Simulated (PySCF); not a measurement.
# Electron correlation in Al (aluminium, neutral)

[Ne] 3s2 4s1, 2S determinant (an excited configuration). Computed with PySCF 2.14 in dyall-av3z (19s12p3d2f, 84 functions), with the non-relativistic Hamiltonian (point nucleus). Frozen: [Ne]; 3 electrons correlated; the 23 highest virtual orbitals of each spin left out.

```tsv
level	correlation energy (mhartree)
CCSD	-46.12
(T)	-0.85
CCSD(T)	-46.97
```

Diagnostics: T1 = 0.020, D1 = 0.0489, largest double amplitude 0.097.

Is a single reference adequate?

Mostly. T1 lies below 0.03, but a double amplitude of this size points to a near-degeneracy that CCSD handles and MP2 describes poorly.
